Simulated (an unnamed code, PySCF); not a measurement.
C2H6Be, triplet, at a GFN2-xTB geometry (such geometries of metal compounds can be far from the true shape) (a higher spin typed on purpose: for a closed-shell molecule this is an excited state). Base run: CASSCF(4,5)/6-31G (PySCF).

Here is a job for PySCF.
```python
from pyscf import gto, scf, mcscf
import numpy

mol = gto.Mole()
mol.atom = '''
    Be   -0.571699    0.751608   -0.601838
    C     1.126825   -0.007000   -0.746868
    H     1.250554   -1.016259   -0.385369
    H     1.790281    0.656942   -0.210530
    H     1.342548    0.031106   -1.806225
    C    -0.946700   -0.232530    0.937851
    H    -1.273112   -1.213804    0.623894
    H    -1.769389    0.299593    1.396812
    H    -0.134836   -0.326825    1.642871
'''
mol.basis = '6-31g'
mol.charge = 0
mol.spin = 2
mol.verbose = 4
mol.build()

mf = scf.ROHF(mol)
mf.kernel()
mc = mcscf.CASSCF(mf, 5, 4)
mc.fix_spin_(ss=2.0)
mc.kernel()
occ = numpy.linalg.eigvalsh(mc.fcisolver.make_rdm1(mc.ci, mc.ncas, mc.nelecas))[::-1]
ss = mc.fcisolver.spin_square(mc.ci, mc.ncas, mc.nelecas)[0]
print('natural occupations', occ.round(4), ' <S^2>', round(ss, 4))
```

Programs used: unnamed code, PySCF; a row that names a program was run with it.

Variants of this job, named by their change:

| change | ΔE vs base (kcal/mol) | natural occupations | <S^2> of the state | outcome |
|---|---|---|---|---|
| base | 0.000 | 1.96 1.01 0.99 0.02 0.02 | 2.00 | converged |
| code = unnamed | 0.001 | - | - | converged |
| active space = 10 electrons, 9 orbitals | - | - | - | not converged |
| code = unnamed; correction = SC-NEVPT2, all electrons | -119.0 | - | - | converged |
| state_average = 2 states | … | - | - | converged |
| orbitals = fixed (CASCI) | … | 1.99 1.01 0.99 0.01 0.01 | 2.00 | converged |
| orbitals = fixed (CASCI); correction = SC-NEVPT2 | -118.9 | 1.99 1.01 0.99 0.01 0.01 | 2.00 | converged |
| active space = 8 electrons, 7 orbitals | - | - | - | not converged |
| correction = SC-NEVPT2 | -119.0 | 1.96 1.01 0.99 0.02 0.02 | 2.00 | converged |
| active space = 6 electrons, 7 orbitals | -13.02 | 1.98 1.96 1.01 0.99 0.02 0.02 0.02 | 2.00 | converged |
| fix_spin_ = off | 0.000 | 1.96 1.01 0.99 0.02 0.02 | 2.00 | converged |

Task: Some entries are withheld; supply them.

Result: 
- state_average = 2 states, ΔE vs base (kcal/mol): 5.46
- orbitals = fixed (CASCI), ΔE vs base (kcal/mol): 14.01

Active orbitals are taken around the Fermi level unless the row says otherwise; CASSCF can end in different local minima, and two programs can end on different orbitals. State-averaged rows give the lowest state.

Open shells are given as the SCF converged; they aren't shown to be the lowest states, and a large step between rows can be another state.
